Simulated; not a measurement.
One change: `OC1[SiH2]C1(F)F` becomes `FC1(F)C[SiH2]1`.

PBE0-D4/def2-TZVP geometries, multiplicity 1. Each molecule was computed in one conformer, which needn't be the lowest.

```
                             property  `OC1[SiH2]C1(F)F`
    LUMO energy (PBE/def2-TZVPP) / eV              -1.30
   LUMO energy (PBE0/def2-TZVPP) / eV              -0.51
 HOMO–LUMO gap (PBE0/def2-TZVPP) / eV               6.67
LUMO energy (ωB97M-V/def2-TZVPP) / eV               1.22
    HOMO energy (PBE/def2-TZVPP) / eV              -5.87
  HOMO–LUMO gap (PBE/def2-TZVPP) / eV               4.57
```

(1) Give the same properties after the change, and the shifts. (Best estimate.)

Answers

(1) The calculation gave: 
```tsv
property	`FC1(F)C[SiH2]1`	shift
LUMO energy (PBE/def2-TZVPP) / eV	-1.17	0.13
LUMO energy (PBE0/def2-TZVPP) / eV	-0.36	0.15
HOMO–LUMO gap (PBE0/def2-TZVPP) / eV	7.01	0.34
LUMO energy (ωB97M-V/def2-TZVPP) / eV	1.33	0.11
HOMO energy (PBE/def2-TZVPP) / eV	-6.08	-0.21
HOMO–LUMO gap (PBE/def2-TZVPP) / eV	4.91	0.34
```

With PBE0 the HOMO falls by 0.20 eV and the LUMO rises by 0.15 eV, so the gap widens by about 0.35 eV. PBE moves the HOMO by -0.21 eV and ωB97M-V by -0.21 eV.

Positive LUMOs are unbound, so they and the gaps depend on the basis.

Wall-clock times of runs on species here (9 to 10 atoms): PBE0-D4/def2-TZVPP single point (2 runs), 3.5 to 4.2 s each on 2 to 4 threads; PBE0-D4/def2-TZVP vibrational analysis, 3.2 min on 2 threads. They ran on Arm Neoverse V1 or Arm Neoverse V2. The hosts were shared with other jobs. The program was a development build.
